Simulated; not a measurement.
Reaction (formal exchange of groups at a Ge–C bond): `S=C[CH2][GeH3]` + `[AlH2][SiH3]` → `[SiH3][AlH][GeH3]` + `CC=S`

Isolated molecules relaxed with PBE0-D4/def2-TZVP; ΔE leaves out vibrations. CCSD(T)/CBS is the MP2 limit (def2-TZVPP, def2-QZVPP) plus CCSD(T) − MP2 in def2-TZVPP, frozen cores. This one scheme is used for every species. DFT in def2-TZVPP. B3LYP here is the variant with VWN-RPA as its local correlation; programs differ in this. HSE06 is defined as in plane-wave codes. For Ge outer-core shells are correlated without core-valence functions, which leaves a few kJ/mol of doubt a bond. Scalar relativity is left out up to krypton. Each species was taken in one conformer, which may not be the lowest.

```tsv
level	ΔE (kcal/mol)	difference from CCSD(T)/CBS
LDA (SPW92)	-11.1	-1.7
PBE-D4	-11.3	-1.9
BLYP-D4	-9.5	-0.1
r2SCAN-D4	-10.4	-1.0
B97M-V	-7.5	1.9
PBE0-D4	-11.1	-1.7
B3LYP-D4	-9.7	-0.3
r2SCANh-D4	-10.5	-1.1
r2SCAN0-D4	-10.5	-1.1
HSE06-D4	-11.1	-1.7
BHLYP-D4	-9.6	-0.2
CAM-B3LYP-D4	-9.4	0.0
ωB97X-V	-9.3	0.1
ωB97M-V	-9.3	0.1
B2PLYP	-9.5	-0.1
PBE-QIDH	-9.7	-0.3
PBE	-12.0	-2.6
revPBE	-12.3	-2.9
r2SCAN	-10.6	-1.2
PBE0	-11.7	-2.3
B3LYP	-10.9	-1.5
r2SCANh	-10.6	-1.2
HSE06	-11.7	-2.3
BHLYP	-10.3	-0.9
CAM-B3LYP	-10.0	-0.6
LC-ωPBE	-10.6	-1.2
RPA@PBE/def2-TZVPP	-8.2	1.2
HF/def2-SVP	-9.6	-0.2
MP2/def2-SVP	-8.1	1.3
CCSD/def2-SVP	-10.3	-0.9
CCSD(T)/def2-SVP	-10.0	-0.6
MP2/def2-TZVPP	-7.1	2.3
SCS-MP2/def2-TZVPP	-7.4	2.0
CCSD/def2-TZVPP	-9.4	0.0
CCSD(T)/def2-TZVPP	-9.1	0.3
HF/def2-QZVPP	-9.4	0.0
MP2/def2-QZVPP	-7.3	2.1
HF/CBS(def2)	-9.4	0.0
MP2/CBS(def2)	-7.4	2.0
CCSD/CBS(def2)	-9.7	-0.3
CCSD(T)/CBS	-9.4	0
```

Largest T1 diagnostic among the species: 0.016.

From BLYP to BHLYP (50 % exact exchange), in def2-TZVPP and without D4, ΔE moves by +0.9 kcal/mol. The D4 term adds +1.2 kcal/mol with B3LYP and +0.6 kcal/mol with PBE0; it sums over pairs of atoms, weighted by their polarisabilities, and B3LYP, whose exchange is more repulsive, gets the larger term. Leaving LDA and LC-ωPBE aside and taking each functional with its dispersion term where it has one, the values spread over 3.8 kcal/mol, from PBE-D4 to B97M-V. LDA lies +0.9 kcal/mol from PBE without D4.

CCSD(T)/CBS has its own doubt, a few kJ/mol and more with outer-core shells, so smaller differences from it don't rank the levels.

Wall times of runs on species here (7 to 10 atoms): BLYP-D4/def2-TZVPP single point (4 runs), 0.8 to 9.5 s each; PBE-D4/def2-TZVPP single point (4 runs), 1 to 12 s each; CCSD(T)/def2-SVP single point (4 runs), 0.6 to 16 s each; r2SCAN-D4/def2-TZVPP single point (4 runs), 1.9 to 17 s each; wB97M-V/def2-TZVPP single point (4 runs), 3.6 to 41 s each; CCSD(T)/def2-TZVPP single point (4 runs), 9 s to 3.7 min each. They ran on 2 to 4 threads of various Arm Neoverse and Intel Xeon processors (where recorded). Some hosts were shared, so the times are rough. The program was a development build.
